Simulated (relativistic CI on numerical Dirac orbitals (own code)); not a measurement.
Line list: Forbidden lines, Cm XIX

These numbers are calculated, not measured: Dirac-Coulomb-Breit CI, KLI orbitals optimised for each configuration, QED by a radiative potential, unscaled Slater integrals (own radial code, finite nucleus).

Configuration list (outside the closed core [Kr] 4d10 4f14): 5s2 5p6 5d10, 5s2 5p6 5d9 5f, 5s2 5p6 5d9 6s, 5s2 5p6 5d9 5g, 5s2 5p6 5d9 6p, 5s2 5p5 5d10 5f, 5s2 5p6 5d9 6d, 5s2 5p5 5d10 5g, 5s 5p6 5d10 5f, 5s2 5p5 5d10 6s, 5s2 5p6 5d9 7s, 5s2 5p6 5d9 6f, 5s2 5p6 5d9 7p, 5s2 5p5 5d10 6p, 5s2 5p6 5d9 7d, 5s 5p6 5d10 5g, 5s2 5p6 5d9 6g, 5s2 5p6 5d9 8s, 5s2 5p6 5d9 8p. Double excitations out of closed p, d and f shells are left out; levels of such configurations are missing from the list, as are those of other unlisted configurations, and high levels can miss mixing partners.

| λ vac (nm) | Lower | Upper | Type | A (s⁻¹) | gf | Branching (%) |
| --- | --- | --- | --- | --- | --- | --- |
| 10.521 | 5s2 5p6 5d10 1S_0 [1] | 5s2 5p6 5d9 6s 3D_2 [5] | E2 | 5.22e+06 | 4.33e-05 | 99.7 |
| 11.729 | 5s2 5p6 5d10 1S_0 [1] | 5s2 5p6 5d9 6s 1D_2 [3] | E2 | 4.13e+06 | 4.26e-05 | 100.0 |
| 58.528 | 5s2 5p6 5d9 6s 3D_3 [2] | 5s2 5p6 5d9 5f 3H°_5 [9] | E3 | 6.70e-04 | 3.78e-13 | 31.6 |
| 61.385 | 5s2 5p6 5d9 6s 1D_2 [3] | 5s2 5p6 5d9 5f 3H°_5 [9] | E3 | 1.45e-03 | 9.00e-13 | 68.4 |
| 88.842 | 5s2 5p6 5d9 5f 3H°_6 [10] | 5s2 5p6 5d9 5f 1H°_5 [23] | M1 | 1.43e+04 | 1.86e-05 | 82.6 |
| 104.40 | 5s2 5p6 5d9 5f 3H°_5 [9] | 5s2 5p6 5d9 5f 3H°_4 [20] | M1 | 1.14e+04 | 1.67e-05 | 46.7 |
| 108.89 | 5s2 5p6 5d9 6s 1D_2 [3] | 5s2 5p6 5d9 6s 3D_1 [4] | M1 | 1.47e+04 | 7.81e-06 | 99.7 |
| 111.27 | 5s2 5p6 5d9 5f 3F°_4 [14] | 5s2 5p6 5d9 5f 1H°_5 [23] | M1 | 4.58e+02 | 9.36e-07 | 2.6 |
| 122.61 | 5s2 5p6 5d9 5f 3G°_5 [15] | 5s2 5p6 5d9 5f 1H°_5 [23] | M1 | 2.32e+03 | 5.75e-06 | 13.4 |
| 128.04 | 5s2 5p6 5d9 5f 3G°_4 [13] | 5s2 5p6 5d9 5f 3H°_4 [20] | M1 | 1.77e+03 | 3.91e-06 | 7.3 |
| 254.28 | 5s2 5p6 5d9 5f 3H°_5 [9] | 5s2 5p6 5d9 5f 3G°_5 [15] | M1 | 5.95e+01 | 6.35e-07 | 34.3 |
| 322.59 | 5s2 5p6 5d9 5f 3H°_6 [10] | 5s2 5p6 5d9 5f 3G°_5 [15] | M1 | 1.62e+01 | 2.78e-07 | 9.3 |
| 462.10 | 5s2 5p6 5d9 5f 3G°_4 [13] | 5s2 5p6 5d9 5f 3G°_5 [15] | M1 | 9.71e+01 | 3.42e-06 | 55.9 |
| 1200.9 | 5s2 5p6 5d9 5f 3H°_5 [9] | 5s2 5p6 5d9 5f 3H°_6 [10] | M1 | 7.76e+00 | 2.18e-06 | 99.9 |

Terms are leading LS components. Brackets give the number of a level in order of energy, since labels repeat. The list gives strong lines, with weight on those to low levels, among the lowest 207 of 211 levels, so that lines to higher ones, which can be the strongest, are missing. Levels whose partners in the same complex of configurations lie outside the list can be far off, and so can their lines. Rates are taken at the computed energies, electric ones in the length gauge.

At this charge energies of transitions that change n are usually good to better than 1 %, and those within a shell (Δn = 0) to a few per cent.

From the table, what is the radiative lifetime of 5s2 5p6 5d9 5f 1H°_5?

The listed rates from this level add up to about 1.71e+04 s⁻¹, 99 % of its decay; with all channels τ = 5.78e-05 s.

LS names give the leading component of a level, which can be under half, so a name can repeat, a term be missing and a line seem to break the LS rules.

Time and hardware: the calculation behind this took 1.9 s on one thread of AMD EPYC 9R45 (Zen 5). The host was shared with other jobs, which can slow a run.
